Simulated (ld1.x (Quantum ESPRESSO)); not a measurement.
**Building the TM semilocal potential for neptunium (PBE, scalar-relativistic).**

ld1.x (Quantum ESPRESSO) 7.5 input, shortened:

```
&input
   title='Np', zed=93., rel=1, dft='PBE', iswitch=3,
   config='[Rn] 5f4 6d1 7s2 7p0'
 /
 &inputp
   pseudotype=1, tm=.true., lloc=1,
   nlcc=.true.
 /
4
7S  1  0   2.00   0.00  3.70  3.70  0.0
6D  3  2   1.00   0.00  2.70  2.70  0.0
5F  4  3   4.00   0.00  1.40  1.40  0.0
7P  2  1   0.00   0.00  4.05  4.05  0.0
 &test
   configts(1)='5f4 6d1 7s2 7p0'
 /
```

All-electron outer shells of the reference configuration (PBE, scalar-relativistic, ld1.x):

```json
{"shell": "6s", "level (eV)": "-49.96", "outermost node (bohr)": "0.76", "outermost maximum (bohr)": "1.32"}
{"shell": "6p", "level (eV)": "-23.99", "outermost node (bohr)": "0.87", "outermost maximum (bohr)": "1.58"}
{"shell": "7s", "level (eV)": "-4.30", "outermost node (bohr)": "1.71", "outermost maximum (bohr)": "3.42"}
{"shell": "5f", "level (eV)": "-4.27", "outermost node (bohr)": "0.43", "outermost maximum (bohr)": "1.02"}
{"shell": "6d", "level (eV)": "-2.26", "outermost node (bohr)": "1.05", "outermost maximum (bohr)": "2.35"}
{"shell": "7p", "level (eV)": "-1.14", "outermost node (bohr)": "2.17", "outermost maximum (bohr)": "4.92"}
```

Calculated quality:

* Cutoffs needed: 110 Ry and 140 Ry (the cutoffs (Ry, on a coarse ladder) from which the occupation-weighted sum of valence levels, in a spherical-Bessel basis at the reference potential, stays within 10 and 1 mRy of its value at 400 Ry)
* Ghost test: no extra level below or beside the all-electron valence levels (s, d, f, p tested); the semilocal form is local in each channel, so this says nothing of the separable form that plane-wave codes build from it (spherical-Bessel basis up to 400 Ry, 20 bohr box)
* Largest excitation error: -489 meV (all-electron minus pseudo) for 5f5 6d1 7s0 7p0, out of 7 test configurations

Generation and tests took about 1.7 s on one core of a shared server CPU.
